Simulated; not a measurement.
Reaction (ligand exchange at the Si–C bond): `B[SiH](F)CC` + HI → `B[SiH](F)I` + `CC`

Program: an electronic-structure code. Geometries: PBE0-D4/def2-TZVP. ΔE: electronic, gas phase. CCSD(T)/CBS is the MP2 limit (def2-TZVPP, def2-QZVPP) plus CCSD(T) − MP2 in def2-TZVPP, frozen cores. This one scheme is used for every species. DFT in def2-TZVPP. B3LYP here is the variant with VWN-RPA as its local correlation; programs differ in this. Elements past krypton have def2 core potentials. For I outer-core shells are correlated without core-valence functions, which leaves a few kJ/mol of doubt a bond. One conformer a species, not always the lowest. Close contacts that the SMILES don't draw, and that count in the energies: I···B 2.62 Å in `B[SiH](F)I`.

(1) Is it downhill or uphill in electronic energy at CCSD(T)/CBS, and by how much? (Best estimate.)

(2) What do these levels give: r2SCAN-D4, PBE0-D4, B3LYP-D4, ωB97M-V, r2SCAN, PBE0, HF/def2-TZVPP, MP2/def2-TZVPP, CCSD/def2-TZVPP, SCS-MP2/def2-QZVPP, HF/CBS(def2), CCSD/CBS(def2)? (Best estimate.)

Largest T1 diagnostic among the species: 0.012.

Results:

(1) The calculation gave: Downhill: ΔE = -107.8 kJ/mol.

(2) The calculation gave: r2SCAN-D4 -117.4, PBE0-D4 -116.7, B3LYP-D4 -104.9, ωB97M-V -104.9, r2SCAN -118.0, PBE0 -116.8, HF/def2-TZVPP -73.1, MP2/def2-TZVPP -113.3, CCSD/def2-TZVPP -92.6, SCS-MP2/def2-QZVPP -105.4, HF/CBS(def2) -73.2, CCSD/CBS(def2) -100.4 kJ/mol.

From PBE to PBE0 (25 % exact exchange), in def2-TZVPP and without D4, ΔE moves by +7.6 kJ/mol. In def2-TZVPP, CCSD(T) changes the Hartree–Fock value by −26.8 kJ/mol (the triples alone add −7.4 kJ/mol) and MP2 changes it by −40.2 kJ/mol.

Wall-clock times of runs on species here (2 to 13 atoms): PBE0-D4/def2-TZVPP single point (4 runs), 0.35 to 3.7 s each on 2 to 4 threads; B3LYP-D4/def2-TZVPP single point (4 runs), 0.4 to 6 s each on 2 to 4 threads; PBE0-D4/def2-TZVP vibrational analysis (3 runs), 3.6 s to 2.3 min each on 2 threads; CCSD(T)/def2-QZVPP single point (2 runs), 2.6 s to 4.8 min each on 2 threads. They ran on Arm Neoverse V1 or Arm Neoverse V2 (where recorded). Some hosts were shared, and the program was a development build.
